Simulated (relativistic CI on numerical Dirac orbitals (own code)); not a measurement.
# Energy levels of U XXXVIII

Computed by Dirac-Coulomb-Breit CI, orbitals from a KLI potential per configuration, a model potential for QED, unscaled Slater integrals (own radial code, finite nucleus).

Configurations in the expansion (outside the closed core [Ar] 3d10): 4s2 4p6 4d10 4f9, 4s2 4p6 4d9 4f10, 4s2 4p6 4d10 4f7 5s2, 4s2 4p5 4d10 4f10, 4s 4p6 4d10 4f10, 4p6 4d10 4f11, 4p6 4d10 4f10 5s. Levels of other configurations are missing.

The lowest level is 4s2 4p6 4d10 4f9 6H°_15/2, with 45 % of that term; Hund's rules for 4s2 4p6 4d10 4f9 give 6H° with J = 15/2, in agreement.

| No. | Configuration | Term | J | E (cm⁻¹) | % | Next component (%) | Landé g |
| --- | --- | --- | --- | --- | --- | --- | --- |
| 1 | 4s2 4p6 4d10 4f9 | 6H° | 15/2 | 0.0 | 45 | 36 4I° | 1.224 |
| 2 | 4s2 4p6 4d10 4f9 | 4F° | 9/2 | 30974.1 | 40 | 17 2G° | 1.231 |
| 3 | 4s2 4p6 4d10 4f9 | 4G° | 11/2 | 39224.4 | 41 | 22 6F° | 1.243 |
| 4 | 4s2 4p6 4d10 4f9 | 4D° | 3/2 | 57976.6 | 28 | 26 2P° | 1.186 |
| 5 | 4s2 4p6 4d10 4f9 | 6H° | 13/2 | 79413.0 | 67 | 24 4I° | 1.217 |
| 6 | 4s2 4p6 4d10 4f9 | 2D° | 5/2 | 89533.8 | 25 | 20 2F° | 1.072 |
| 7 | 4s2 4p6 4d10 4f9 | 2F° | 7/2 | 94736.1 | 25 | 18 4D° | 1.188 |
| 8 | 4s2 4p6 4d10 4f9 | 6H° | 15/2 | 97232.0 | 34 | 22 2K° | 1.105 |
| 9 | 4s2 4p6 4d10 4f9 | 6F° | 11/2 | 99758.0 | 43 | 23 4G° | 1.301 |
| 10 | 4s2 4p6 4d10 4f9 | 4F° | 7/2 | 107244.9 | 30 | 25 4G° | 1.111 |
| 11 | 4s2 4p6 4d10 4f9 | 6F° | 9/2 | 107551.7 | 28 | 26 6H° | 1.170 |
| 12 | 4s2 4p6 4d10 4f9 | 4K° | 17/2 | 122507.2 | 47 | 24 4L° | 1.103 |
| 13 | 4s2 4p6 4d10 4f9 | 4D° | 1/2 | 124344.0 | 50 | 32 6F° | 0.080 |
| 14 | 4s2 4p6 4d10 4f9 | 4M° | 21/2 | 126233.7 | 63 | 32 2N° | 1.097 |
| 15 | 4s2 4p6 4d10 4f9 | 6F° | 5/2 | 126729.2 | 38 | 35 4D° | 1.264 |
| 16 | 4s2 4p6 4d10 4f9 | 4L° | 19/2 | 129083.3 | 51 | 22 2M° | 1.098 |
| 17 | 4s2 4p6 4d10 4f9 | 4H° | 13/2 | 144739.5 | 30 | 19 4K° | 1.078 |
| 18 | 4s2 4p6 4d10 4f9 | 6H° | 5/2 | 147853.5 | 24 | 23 4P° | 1.067 |
| 19 | 4s2 4p6 4d10 4f9 | 2I° | 11/2 | 150158.8 | 22 | 21 2H° | 1.062 |
| 20 | 4s2 4p6 4d10 4f9 | 2H° | 9/2 | 151885.5 | 25 | 14 4G° | 1.048 |
| 21 | 4s2 4p6 4d10 4f9 | 4P° | 3/2 | 158707.6 | 33 | 18 6P° | 1.448 |
| 22 | 4s2 4p6 4d10 4f9 | 2K° | 15/2 | 162640.2 | 35 | 20 4I° | 1.054 |
| 23 | 4s2 4p6 4d10 4f9 | 6P° | 7/2 | 163533.4 | 32 | 27 4D° | 1.345 |
| 24 | 4s2 4p6 4d10 4f9 | 2H° | 9/2 | 168194.0 | 34 | 24 2G° | 0.966 |
| 25 | 4s2 4p6 4d10 4f9 | 6H° | 11/2 | 171262.7 | 39 | 18 4I° | 1.130 |
| 26 | 4s2 4p6 4d10 4f9 | 4F° | 3/2 | 174735.0 | 44 | 31 2D° | 0.722 |
| 27 | 4s2 4p6 4d10 4f9 | 4G° | 7/2 | 175470.5 | 34 | 21 2F° | 0.996 |
| 28 | 4s2 4p6 4d10 4f9 | 2F° | 5/2 | 176823.4 | 28 | 27 4F° | 0.912 |
| 29 | 4s2 4p6 4d10 4f9 | 2I° | 13/2 | 188554.9 | 41 | 26 2K° | 1.037 |
| 30 | 4s2 4p6 4d10 4f9 | 4G° | 11/2 | 189398.2 | 33 | 20 2H° | 1.155 |
| 31 | 4s2 4p6 4d10 4f9 | 6F° | 9/2 | 189553.8 | 35 | 26 6H° | 1.257 |
| 32 | 4s2 4p6 4d10 4f9 | 2L° | 17/2 | 199811.7 | 40 | 20 4L° | 1.047 |
| 33 | 4s2 4p6 4d10 4f9 | 4I° | 15/2 | 201785.7 | 28 | 27 4M° | 1.049 |
| 34 | 4s2 4p6 4d10 4f9 | 4F° | 5/2 | 207047.8 | 25 | 24 6F° | 1.165 |
| 35 | 4s2 4p6 4d10 4f9 | 2F° | 7/2 | 207638.0 | 34 | 30 6F° | 1.135 |
| 36 | 4s2 4p6 4d10 4f9 | 4I° | 13/2 | 209083.0 | 29 | 27 4H° | 1.107 |
| 37 | 4s2 4p6 4d10 4f9 | 6F° | 3/2 | 210090.7 | 49 | 21 2P° | 1.128 |
| 38 | 4s2 4p6 4d10 4f9 | 4H° | 11/2 | 215786.2 | 25 | 18 4I° | 1.062 |
| 39 | 4s2 4p6 4d10 4f9 | 4K° | 17/2 | 216482.2 | 41 | 35 4M° | 1.070 |
| 40 | 4s2 4p6 4d10 4f9 | 4M° | 19/2 | 217986.6 | 69 | 15 4L° | 1.068 |
| 41 | 4s2 4p6 4d10 4f9 | 4G° | 9/2 | 218065.0 | 31 | 23 2H° | 1.050 |
| 42 | 4s2 4p6 4d10 4f9 | 2G° | 7/2 | 220525.4 | 24 | 23 4H° | 1.018 |
| 43 | 4s2 4p6 4d10 4f9 | 2I° | 13/2 | 220822.3 | 33 | 20 4I° | 1.054 |
| 44 | 4s2 4p6 4d10 4f9 | 6P° | 5/2 | 226178.4 | 28 | 27 6H° | 1.085 |
| 45 | 4s2 4p6 4d10 4f9 | 4K° | 15/2 | 227465.7 | 45 | 36 2K° | 1.064 |

Energies count from the lowest computed level; ° marks odd parity.

The mean weight of the leading LS term, summed over parents, in these 45 levels is 37 %, and that of the leading jj configuration (from the same eigenvectors) 79 %, so the LS labels are nominal.

At this charge energies of transitions that change n are usually good to better than 1 %, and those within a shell (Δn = 0) to a few per cent. Terms inside the open d or f shell come out too wide with unscaled integrals, by 10 to 20 % near the neutral atom and by less at high charge.

LS names give the leading component of a level, which can be under half, so a name can repeat, a term be missing and a line seem to break the LS rules.

Run time: the run behind this took 0.99 s on one thread (processor not recorded).
